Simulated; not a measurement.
Results of a calculation; reference values are marked as such.
Problem. Isoelectronic series with 7 electrons, all held in the configuration [He] 2s2 2p3, which need not be the ground one along the series. Level of theory: scalar-relativistic Kohn-Sham, r2SCAN, spin-unpolarised, spherical densities, finite nucleus; meta-GGA in the generalised Kohn-Sham scheme; Fermi nuclear charge, rms radius of each element as measured or else 0.836 A^(1/3) + 0.57 fm (a radial shooting solver on a logarithmic mesh with Libxc functionals). Total energies (hartree) and mean radii <r> (bohr) (* marks an orbital that is empty in some or all of the ions):

ion     E (hartree)      3p*      3s*       2p       2s        1s
Bh100+  -21824.9296   0.1113   0.1070  0.04278  0.04391   0.01066
Hs101+  -22345.5771   0.1100   0.1054  0.04227  0.04319   0.01048
Mt102+  -22876.0165   0.1087   0.1039  0.04177  0.04249   0.01031
Ds103+  -23418.0914   0.1075   0.1023  0.04128  0.04178   0.01013
Rg104+  -23972.6081   0.1062   0.1008  0.04080  0.04109  0.009959
Cn105+  -24538.7404   0.1050  0.09930  0.04032  0.04040  0.009787
Fl107+  -25709.1126   0.1027  0.09634  0.03940  0.03904  0.009447
Mc108+  -26314.7717   0.1016  0.09488  0.03895  0.03837  0.009278
Lv109+  -26933.6587   0.1004  0.09344  0.03850  0.03771  0.009112
Ts110+  -27567.5182  0.09932  0.09201  0.03806  0.03706  0.008946

Estimate the row of Og111+.

Solution. E (hartree) -28216.4329; 3p* 0.09823; 3s* 0.09059; 2p 0.03763; 2s 0.03640; 1s 0.008781.

Time and hardware: 11 timed runs behind this took 0.04 to 0.05 s of wall time each (median 0.04 s), on one thread (processor not recorded).
